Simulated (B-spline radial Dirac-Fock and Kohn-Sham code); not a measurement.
Compton profile of Hs⁹⁷⁺

System: the Hs⁹⁷⁺ ion, [Ne] 3s1 (predicted ground configuration).

The run's input, task.json:

```json
{"items": [{
  "Z": 108,
  "q": 97,
  "cfg": [[1, 0, 2], [2, 0, 2], [2, 1, 6], [3, 0, 1]],
  "A": 269,
  "rrms": 5.9666,
  "do": ["scatter"],
  "s": [0.0, 0.05, 0.1, 0.15, 0.2, 0.25, 0.3, 0.35, 0.4, 0.45, 0.5, 0.6, 0.7, 0.8, 0.9, 1.0, 1.1, 1.2, 1.4, 1.6, 1.8, 2.0, 2.5, 3.0, 3.5, 4.0, 5.0, 6.0],
  "pz": [0, 0.1, 0.15, 0.21, 0.31, 0.46, 0.67, 0.98, 1.4, 2.1, 3.1, 4.5, 6.6, 9.6, 14.0, 21.0, 30.0, 44.0, 65.0, 95.0, 140.0],
  "hv_scatter": [1000, 2000, 8047.8, 17479.3, 20000, 30000, 50000, 200000]
}]}
```

Launch: `python xray_run.py task.json out`

The computed values come from a radial B-spline solver: the impulse approximation on configuration-average Dirac-Fock orbitals. pz is in atomic units of momentum; subshell profiles are per electron, for a selection of subshells; open shells are spread over both j values by their weights.

```
  pz   J total   J 1s1/2   J 2s1/2   J 3s1/2
   0    0.1610   0.00559    0.0202    0.0411
0.98    0.1606   0.00559    0.0202    0.0407
 1.4    0.1602   0.00559    0.0202    0.0404
 2.1    0.1592   0.00559    0.0201    0.0396
 3.1    0.1571   0.00558    0.0199    0.0378
 4.5    0.1530   0.00557    0.0195    0.0346
 6.6    0.1452   0.00555    0.0187    0.0284
 9.6    0.1323   0.00551    0.0172    0.0190
  14    0.1147   0.00541    0.0144   0.00884
  21   0.09381   0.00520   0.00965   0.00378
  30   0.07046   0.00483   0.00476   0.00343
  44   0.03953   0.00414   0.00128   0.00134
  65   0.01715   0.00307  0.000474  0.000167
  95  0.007179   0.00187  0.000430  0.000113
 140  0.002768  0.000875  0.000235  6.82e-05
```

J(0) = 0.1610. The 2p3/2 subshell gives the largest part, 31 %.

Mean momentum ⟨p⟩ by subshell (a.u.): 1s1/2 159, 2s1/2 57.0, 2p1/2 72.5, 2p3/2 51.0, 3s1/2 29.5.
